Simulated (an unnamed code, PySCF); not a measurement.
C4H9BO2 (SMILES CB(C)OC(C)=O), singlet, at a GFN2-xTB geometry, with bond 16-12 at 2.4 times its length. Base run: CASSCF(4,3)/STO-3G (PySCF).

PySCF was given this input:
```python
from pyscf import gto, scf, mcscf
import numpy

mol = gto.Mole()
mol.atom = '''
    B    -0.312208    1.035032    0.494923
    C     0.800021    1.921487   -0.197309
    H     1.764480    1.716828    0.266114
    H     0.613855    2.988074   -0.109102
    H     0.925487    1.679465   -1.250856
    C    -1.357445    1.649666    1.513722
    H    -2.024258    0.903916    1.936595
    H    -1.968719    2.407727    1.028195
    H    -0.848673    2.151226    2.334122
    O    -0.465732   -0.300635    0.232959
    C     0.349179   -1.122585   -0.452555
    C    -0.391322   -2.339538   -0.943203
    O     1.520381   -0.923170   -0.612331
    H     0.289309   -3.000644   -1.470533
    H    -1.197753   -2.028485   -1.603678
    H    -1.450100   -3.581461    1.093854
'''
mol.basis = 'sto-3g'
mol.charge = 0
mol.spin = 0
mol.verbose = 4
mol.build()

mf = scf.RHF(mol)
mf.kernel()
mc = mcscf.CASSCF(mf, 3, 4)
mc.fix_spin_(ss=0.0)
mc.kernel()
occ = numpy.linalg.eigvalsh(mc.fcisolver.make_rdm1(mc.ci, mc.ncas, mc.nelecas))[::-1]
ss = mc.fcisolver.spin_square(mc.ci, mc.ncas, mc.nelecas)[0]
print('natural occupations', occ.round(4), ' <S^2>', round(ss, 4))
```

Programs used: unnamed code, PySCF; a row that names a program was run with it.

Variants of this job, named by their change:

```tsv
change	ΔE vs base (kcal/mol)	natural occupations	<S^2> of the state	outcome
base	0.000	2.00 1.30 0.70	0.00	converged
state_average = 2 states	42.81	-	-	converged
orbitals = fixed (CASCI)	10.88	2.00 1.32 0.68	0.00	converged
orbitals = fixed (CASCI); correction = SC-NEVPT2	-209.1	2.00 1.32 0.68	0.00	converged
solver = newton	-	-	-	not converged
active space = 10 electrons, 8 orbitals	-	-	-	not converged
conv_tol = 1e-5	0.022	2.00 1.30 0.70	0.00	converged
code = unnamed; correction = SC-NEVPT2, all electrons	___	-	-	converged
active space = 8 electrons, 8 orbitals	-59.08	1.99 1.98 1.91 1.30 0.70 0.09 0.02 0.01	0.00	converged
fix_spin_ = off	0.000	2.00 1.30 0.70	0.00	converged
active space = 6 electrons, 5 orbitals	___	___	0.00	converged
```

Problem. Complete the blanks.

Solution. 
- code = unnamed; correction = SC-NEVPT2, all electrons, ΔE vs base (kcal/mol): -205.2
- active space = 6 electrons, 5 orbitals, ΔE vs base (kcal/mol): -29.47
- active space = 6 electrons, 5 orbitals, natural occupations: 2.00 1.89 1.30 0.70 0.11

Active orbitals are taken around the Fermi level unless the row says otherwise; CASSCF can end in different local minima, and two programs can end on different orbitals. State-averaged rows give the lowest state.

The unnamed code warned in this series: the state or the total is in doubt.
